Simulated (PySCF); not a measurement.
## Spectroscopy problems

PySCF 2.14 calculation with geometry from GFN2-xTB and GIAO PBE0/pcSseg-1 shieldings; a single conformation, relativity neglected, one averaged value for each set of equivalent atoms, isolated molecule.

References, each an isolated molecule treated in the same way: TMS for 1H (31.72 ppm) and 13C (186.93 ppm). Where no couplings were computed, multiplicities follow the n + 1 count of equivalent neighbours, and m marks all less simple cases (inequivalent or close neighbours, rings, F or P nearby). Shifts are as computed. Against solution values, carbons near 30 ppm lie about +3 ppm off and those near 130 ppm about +5 ppm. Of 1211 compounds with measured shifts, 218 miss one by over three times the rms of a fit or turn the order of signals round; such compounds aren't used in these exercises. OH and NH positions are gas-phase values without hydrogen bonding to other molecules.

Q: C2H12N2OSi3. 1H NMR (500 MHz, computed): δ 5.47 (q, 1H), 4.43 (s, 3H), 3.60 (d, 3H), 3.39 (s, 3H), 0.17 (br s, 2H). 13C{1H} NMR (computed): δ 197.1, 34.0. What is it?

A: SMILES CN([SiH3])C(=O)[Si@H](N)[SiH3]. The formula gives 1 degree of unsaturation (no ring in the answer). 2 carbon signals for 2 carbons: no two carbons are equivalent. Carbon types of the structure: 1 × C, 1 × CH3, leaving 9 H on heteroatoms. δC 197.1: carbonyl carbon. δC 34.0: methyl carbon bonded to N; pulled downfield by the heteroatom. δH 3.39: hydrogen on a methyl carbon bonded to N; its carbon carries N, which withdraws density. δH 0.17: hydrogen on a nitrogen bonded to Si; exchangeable; this is the value without hydrogen bonding to other molecules.

The shifts were computed for this structure.

Q: C9H15N. 1H NMR (400 MHz, computed): δ 7.73 (d, 1H), 7.20 (d, 1H), 3.03 (m, 1H), 2.61 (m, 1H), 2.22 (m, 1H), 2.12 (m, 1H), 2.11 (m, 1H), 2.03 (m, 1H), 1.83 (m, 1H), 1.78 (m, 1H), 1.76 (m, 1H), 1.75 (m, 1H), 1.74 (m, 1H), 1.58 (m, 1H), 1.53 (m, 1H). 13C{1H} NMR (computed): δ 152.5, 91.0, 48.0, 46.5, 39.7, 39.0, 32.0, 29.2, 15.8. Give a structure.

A: SMILES C=N[C@H]1CCCC12CCC2. The formula gives 3 degrees of unsaturation (2 rings in the answer). 9 carbon signals for 9 carbons: no two carbons are equivalent. Carbon types of the structure: 1 × C, 1 × CH, 7 × CH2, which accounts for all hydrogens. δC 152.5: C=N carbon. δC 91.0: sp3 CH bonded to N; the inductive effect lowers its shielding. δC 46.5, 39.7, 39.0, 32.0, 29.2, 15.8: sp3 CH2 in a ring; a saturated carbon with 2 carbon neighbours and no heteroatom attached. δH 3.03: hydrogen on an sp3 CH bonded to N; its carbon carries N, hence the downfield position.

The shifts were computed for this structure.

Q: C7H8. 1H NMR (500 MHz, computed): δ 1.97 (m, 2H), 1.93 (s, 3H), 0.98 (m, 1H), 0.96 (m, 1H), 0.15 (m, 1H). 13C{1H} NMR (computed): δ 84.7 (C), 79.6 (C), 30.5 (CH), 26.4 (CH2), 7.6 (CH), 4.7 (CH3). What is it?

A: `CC#C[C@@H]1[C@H]2C[C@@H]12`. Rings plus π bonds: 4 (2 rings in the answer). 6 carbon signals for 7 carbons: some carbons are equivalent by symmetry or fast rotation. Carbon types of the structure: 2 × C, 3 × CH, 1 × CH2, 1 × CH3, which accounts for all hydrogens. δC 84.7, 79.6: alkyne carbon; the triple bond shields along its axis, which puts it between sp3 and sp2 carbons. δC 30.5, 26.4, 7.6: three-membered-ring carbon. δC 4.7: propargylic methyl carbon; a saturated carbon with 1 carbon neighbour and no heteroatom attached. δH 1.97, 0.98, 0.96, 0.15: hydrogen on a three-membered-ring carbon.

This is the structure that produced the data.

Timing: 3 timed runs behind this (PBE0/pcSseg-1 NMR shielding; inputs of 15 to 25 atoms) needed 34 s to 2.6 min of wall time each, on one thread of Arm Neoverse N1 or Intel Xeon at 2.5 GHz (where recorded). Some hosts were shared with other jobs, which can slow a run.
